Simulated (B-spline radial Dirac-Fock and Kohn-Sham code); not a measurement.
## Auger decay of the 4s hole in Rn²⁺

System: Rn²⁺ in the configuration [Xe] 4f14 5d10 6s2 6p4.

These are calculated numbers from an atomic code on a B-spline grid; the model is a relativistic independent-particle model: LDA orbitals of the hole state, radiative multipoles to third order, Auger rates from the Coulomb interaction with a continuum orbital, Dirac-Fock energies. Kinetic energies are configuration averages from the vacuum level; the two-hole energies are estimated from single-hole states.

```
transition  kinetic energy (eV)  width (meV)  share (%)
   N1-N3N7                15.76          437        3.2
   N1-N3O1                33.37          849        6.2
   N1-N2O4                47.75         1170        8.6
   N1-N2O5                52.37         1860       13.6
   N1-N3O2                88.05         1000        7.3
   N1-N3O3                    –         1010        7.4
   N1-N3O4                204.9          861        6.3
   N1-N3O5                209.8         1070        7.9
   N1-N4O1                265.7          310        2.3
   N1-N5O1                295.1          436        3.2
   N1-N6N7                582.0          311        2.3
   N1-N7N7                589.8          265        1.9
   N1-N6O1                600.9          359        2.6
   N1-N7O1                607.7          466        3.4
   N1-N6O3                    –          199        1.5
   N1-N7O3                    –          213        1.6
```

A dash stands for an energy that rests on an unreliable hole state.

Coster-Kronig rates are the weakest part of this model and often come out 1.5 to 2.5 times too large. The listed channels hold 79 % of the non-radiative rate. Summed by principal shells, of 13.7 eV in all: NNO 78.1 %, NNN 12.7 %, NNP 7.0 %, NOO 2.0 %, NOP 0.3 %.
